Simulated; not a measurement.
A set of 12 reactions (redistribution), with CCSD(T)/CBS values in kJ/mol:

| reaction | ΔE |
| --- | --- |
| `[BH2][Al]([NH2])[SiH3]` + `C[O][Sc]([NH2])[NH2]` → `[NH2][Sc]([NH2])[O][SiH3]` + `[BH2][Al]([CH3])[NH2]` | -199.7 |
| `CC([SiH3])S` + `C[SiH2][SnH3]` → `[SiH3][SnH3]` + `C[SiH2]C(C)S` | -3.2 |
| `O[SiH2][SiH](O)F` + `OC(F)[O][GeH3]` → `O[SiH2][O][GeH3]` + `O[C@@H](F)[Si@H](O)F` | -137.1 |
| `[BH2][Al]([NH2])[SiH3]` + `CO[Si](C)(O)F` → `C[O][Al]([NH2])[SiH3]` + `B[Si](C)(O)F` | -8.8 |
| `CN([SiH3])P` + `[CH3][Ge]([OH])([OH])[Cl]` → `[OH][Ge]([OH])([SiH3])[Cl]` + `CN(C)P` | 101.8 |
| `C[Si](N)(N)F` + `[CH3][Sb]([CH3])[SiH3]` → `C[Si](C)(N)F` + `[CH3][Sb]([NH2])[SiH3]` | 63.5 |
| `NB[SiH](F)Cl` + `CO[SiH3]` → `CBN` + `F[SiH](Cl)O[SiH3]` | -249.9 |
| `[BH2][Al]([NH2])[SiH3]` + `C[SiH2]CCl` → `[BH2][Al]([CH3])[NH2]` + `[SiH3][SiH2]CCl` | 12.2 |
| `CC[N]([AlH2])[SiH3]` + `C[Si](N)(O)Cl` → `N[Si](O)([SiH3])Cl` + `CC[N](C)[AlH2]` | 146.3 |
| `C[SiH](N)[InH2]` + `C=C([SiH3])[TeH]` → `C[SiH](N)[TeH]` + `C=[C]([SiH3])[InH2]` | -69.6 |
| `C=[C]([GaH2])[SnH3]` + `NB(O)[SeH]` → `O[B]([SeH])[SnH3]` + `C=[C](N)[GaH2]` | 129.2 |
| `[BH2][Al]([NH2])[SiH3]` + `CO[SiH](O)F` → `[CH3][Al]([NH2])[SiH3]` + `BO[SiH](O)F` | -264.0 |

Gas-phase electronic energies from the program, PBE0-D4/def2-TZVP geometries. CCSD(T)/CBS adds triple-zeta CCSD(T) − MP2 to the extrapolated MP2 energy (def2 sets, frozen cores). DFT in def2-TZVPP. B3LYP here is the variant with VWN-RPA as its local correlation; programs differ in this. def2 core potentials past Kr. For Ga, Ge, In, Sb, Sc, Se, Sn, Te outer-core shells are correlated without core-valence functions, which leaves a few kJ/mol of doubt a bond. Scalar relativity is left out up to krypton. One conformer a species, not always the lowest.

Give the mean, mean absolute and largest difference (level minus CCSD(T)/CBS, kJ/mol) for: PBE-D4, r2SCAN-D4, B3LYP-D4, ωB97X-V, PBE, PBE0, B3LYP, MP2/def2-TZVPP, CCSD/def2-TZVPP, CCSD(T)/def2-TZVPP, HF/def2-QZVPP, MP2/def2-QZVPP, HF/CBS(def2), MP2/CBS(def2). (Best estimate.)

The program gave:
```json
{"level": "PBE-D4", "mean": "1.6", "mean absolute": "16.5", "largest": "33.0"}
{"level": "r2SCAN-D4", "mean": "-0.9", "mean absolute": "5.4", "largest": "-15.1"}
{"level": "B3LYP-D4", "mean": "-0.3", "mean absolute": "5.7", "largest": "-9.9"}
{"level": "ωB97X-V", "mean": "1.0", "mean absolute": "6.0", "largest": "11.9"}
{"level": "PBE", "mean": "1.3", "mean absolute": "17.3", "largest": "33.8"}
{"level": "PBE0", "mean": "1.5", "mean absolute": "10.8", "largest": "22.8"}
{"level": "B3LYP", "mean": "-0.7", "mean absolute": "6.9", "largest": "-12.2"}
{"level": "MP2/def2-TZVPP", "mean": "-1.3", "mean absolute": "5.8", "largest": "-11.3"}
{"level": "CCSD/def2-TZVPP", "mean": "1.6", "mean absolute": "1.7", "largest": "4.6"}
{"level": "CCSD(T)/def2-TZVPP", "mean": "1.5", "mean absolute": "2.0", "largest": "5.2"}
{"level": "HF/def2-QZVPP", "mean": "0.8", "mean absolute": "7.7", "largest": "17.1"}
{"level": "MP2/def2-QZVPP", "mean": "-2.4", "mean absolute": "7.1", "largest": "-14.1"}
{"level": "HF/CBS(def2)", "mean": "0.7", "mean absolute": "7.8", "largest": "17.2"}
{"level": "MP2/CBS(def2)", "mean": "-2.8", "mean absolute": "7.4", "largest": "-15.4"}
```

The largest T1 diagnostic in the set is 0.015, for `C[O][Sc]([NH2])[NH2]` (customary mark 0.02).

CCSD(T)/CBS is a level of theory with its own doubt, and the functionals carry their triple-zeta basis error, so these figures describe this set and don't rank the functionals.

Wall-clock times of runs on species here (8 to 15 atoms): PBE-D4/def2-TZVPP single point (44 runs), 1.6 to 6 s each on 2 to 4 threads, plus one NVIDIA H100 GPU for 2 of the runs; B3LYP-D4/def2-TZVPP single point (44 runs), 1.8 to 12 s each on 2 to 4 threads, plus one NVIDIA H100 GPU for 2 of the runs; r2SCAN-D4/def2-TZVPP single point (44 runs), 2.6 to 11 s each on 2 to 4 threads, plus one NVIDIA H100 GPU for 2 of the runs; MP2/def2-QZVPP single point (44 runs), 3.9 to 57 s each on 2 to 4 threads, plus one NVIDIA H100 GPU for 3 of the runs; PBE0-D4/def2-TZVP relaxation (44 runs), 11 s to 2.3 min each on 2 to 4 threads, plus one NVIDIA H100 GPU for 3 of the runs; CCSD(T)/def2-TZVPP single point (44 runs), 4.1 s to 19 min each on 2 to 4 threads, plus one NVIDIA H100 GPU for 3 of the runs. They ran on various AMD EPYC, Arm Neoverse and Intel Xeon processors (where recorded). Some hosts and some GPUs were shared with other jobs. The program was a development build.
